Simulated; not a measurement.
Consider the formal exchange of groups at a Zn–Br bond: `[CH3][Zn][Br]` + `C#COC` → `C#C[O][Zn][CH3]` + `CBr`.

Calculated with an electronic-structure code (gas phase, PBE0-D4/def2-TZVP geometries, no zero-point term in ΔE). CBS: MP2 limit from def2 TZ/QZ plus the TZ coupled-cluster correction, frozen cores. This one scheme is used for every species. Functionals use def2-TZVPP. For Br outer-core shells are correlated without core-valence functions, which leaves a few kJ/mol of doubt a bond. Scalar relativity is left out up to krypton. Each species was taken in one conformer, which may not be the lowest.

CCSD(T)/CBS gives +52.3 kJ/mol.

**Question.** Another level gave +43.6 kJ/mol. Which?
A. BLYP-D4/def2-TZVPP
B. BHLYP/def2-TZVPP
C. CCSD/def2-TZVPP
D. r2SCAN0/def2-TZVPP

**Answer.** A. BLYP-D4 43.6, CCSD/def2-TZVPP 49.9, r2SCAN0 56.2, BHLYP 60.7 kJ/mol.

Largest T1 diagnostic among the species: 0.016.

In def2-TZVPP, CCSD(T) changes the Hartree–Fock value by −26.1 kJ/mol (the triples alone add −3.3 kJ/mol) and MP2 changes it by −29.3 kJ/mol. From r2SCAN to r2SCAN0 (25 % exact exchange), in def2-TZVPP and without D4, ΔE moves by +6.1 kJ/mol.

CCSD(T)/CBS has its own doubt, a few kJ/mol and more with outer-core shells, so smaller differences from it don't rank the levels.

Wall-clock times of runs on species here (5 to 9 atoms): BLYP-D4/def2-TZVPP single point (4 runs), 1.4 to 3.3 s each on 2 to 4 threads; PBE0-D4/def2-TZVP vibrational analysis (3 runs), 26 to 68 s each on 2 to 4 threads, plus one NVIDIA H100 GPU for one of the runs. They ran on AMD EPYC 7R13 or Arm Neoverse V1 (where recorded). Some hosts and some GPUs were shared, and the program was a development build.
